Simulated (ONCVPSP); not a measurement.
**Configuration tests for Lr (Z = 103) (ONCV)**

| Property | Result |
| --- | --- |
| Element | Lr (Z = 103) |
| Generator | ONCVPSP 4.0.1 |
| Type | optimised norm-conserving Vanderbilt (ONCV) |
| Functional | LDA (Perdew-Wang 92) |
| Relativity | scalar-relativistic |
| Frozen core | [Xe] 4f14 5d10 |
| Valence charge | 25 |
| Reference configuration | 5f14 6s2 6p6 7s2 (charge +1) |
| Partial waves | 6s+7s: rc 2.15 bohr, ncon 5, nbas 9, qcut 4.9 1/bohr, 3 projectors, debl 0.6 Ha; 6p: rc 1.70 bohr, ncon 4, nbas 8, qcut 4.2 1/bohr, 2 projectors, debl 2 Ha; d scattering state at 0.08 Ha: rc 2.30 bohr, ncon 4, nbas 8, qcut 3.6 1/bohr, 2 projectors, debl 2.2 Ha; 5f: rc 1.40 bohr, ncon 4, nbas 8, qcut 12.9 1/bohr, 2 projectors, debl 3 Ha |
| Local potential | polynomial inside 1.30 bohr (lpopt 4, dvloc0 -1 Ha) |
| Core correction | polynomial model core, fcfact 0.2 |

In the d channel the program set the typed energies aside and used 0.050, 2.250 Ha.

Energies are relative to the spin-unpolarised reference configuration 5f14 6s2 6p6 7s2; without spin polarisation the order of configurations can differ from experiment.

| valence configuration | charge | ΔE all-electron (eV) | error AE − PS (meV) |
| --- | --- | --- | --- |
| 5f14 6s2 6p6 7s2 7p1 | 0 | -3.981 | +2.5 |
| 5f14 6s2 6p6 7s1 | +2 | 15.167 | -9.8 |
| 5f14 6s2 6p6 7s0 | +3 | 37.356 | -26 |

Question: What are ΔE and the potential's error for 5f14 6s2 6p6 6d0.5 7s1.5 7p1?

Answer: ΔE = -2.165 eV all-electron; the error (AE − PS) is -2.1 meV.

Levels in the configuration 5f14 6s2 6p6 6d0.5 7s1.5 7p1:

```json
{"level": "5f", "all-electron (eV)": "-14.011", "pseudo (eV)": "-14.035"}
{"level": "6s", "all-electron (eV)": "-73.518", "pseudo (eV)": "-73.554"}
{"level": "6p", "all-electron (eV)": "-32.183", "pseudo (eV)": "-32.178"}
{"level": "7s", "all-electron (eV)": "-6.669", "pseudo (eV)": "-6.671"}
{"level": "6d", "all-electron (eV)": "-2.994", "pseudo (eV)": "-2.989"}
{"level": "7p", "all-electron (eV)": "-1.961", "pseudo (eV)": "-1.961"}
```

Time and hardware: the ONCVPSP run behind this took 5.6 s of wall time on one thread (processor not recorded).
